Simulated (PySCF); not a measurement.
Gas-phase equilibrium of 1 mol NF3, 89 mol H2O at 2000 K and 1.01 bar, among 26 species (NH, O2, F2, N2, O, NO, F, HO2, HOF, H2O, H, FO, H2O2, O3, HF, H2, N2H2, NH2OH, N, N2O, NH3, F2O, NO2, NF3, NH2, OH). Only gases are allowed; each row takes one source of thermochemistry for all species, and Cantera finds the minimum.

Computed with PySCF and rigid-rotor harmonic-oscillator thermochemistry at 1 bar. Table values come from the NASA 1993 polynomials. † marks an energy on the PBE0/def2-TZVP geometry and frequencies; other levels use their own. CCSD(T) freezes the core. Open shells (unrestricted) among the columns below: O2 (multiplicity 3), O (multiplicity 3, electronic degeneracy 9), H (multiplicity 2), OH (multiplicity 2, electronic degeneracy 4); the rest are closed-shell singlets. Spin-orbit splitting is ignored; it lowers the true energy and changes the entropy of O, OH. CCSD(T) isn't extrapolated to the basis-set limit. The harmonic model lacks anharmonicity and excited electronic states, which grow with temperature; levels with a mode under 35 cm⁻¹ are left out. The table's entry may be an old estimate for OH (not checked at source).

Molecules larger than those listed are left out. Also missing: (HF)n, which can matter at low temperature or high pressure. Table species left out: FO2, HNO, HNO2, HNO3, H2F2, H3F3, H4F4, NF, NF2, NO3, N2H4.

With table thermochemistry: H2O 0.95, H2 0.0029, HF 0.033, O2 0.0088, OH 0.0028, N2 0.0054, H 8.7e-5, O 6.2e-5.

### Question
How far does the composition move with the other sources (CCSD(T)/def2-SVP†, PBE/def2-SVP, PBE/def2-TZVP†, PBE0/def2-SVP†, LDA/def2-TZVP†, ωB97M-V/def2-TZVP†)?

### Answer
```tsv
thermochemistry	x H2O	x H2	x HF	x O2	x OH	x N2	x H	x O
table	0.95	0.0029	0.033	0.0088	0.0028	0.0054	8.7e-5	6.2e-5
CCSD(T)/def2-SVP†	0.92	0.016	0.032	0.014	0.0067	0.0053	0.00046	0.00040
PBE/def2-SVP	0.89	0.041	0.032	0.028	0.0011	0.0052	0.00078	3.5e-6
PBE/def2-TZVP†	0.93	0.017	0.032	0.016	0.0015	0.0053	0.00041	5.2e-6
PBE0/def2-SVP†	0.92	0.018	0.032	0.016	0.0034	0.0053	0.00057	4.1e-5
LDA/def2-TZVP†	0.95	0.0032	0.033	0.0097	0.00012	0.0054	6.1e-5	7.7e-8
ωB97M-V/def2-TZVP†	0.94	0.0073	0.033	0.011	0.0037	0.0054	0.00017	5.4e-5
```
The most sensitive of these is O: it spans a factor of 10^3.7 over these rows; at this temperature one factor of ten is RT ln 10 = 38 kJ/mol.
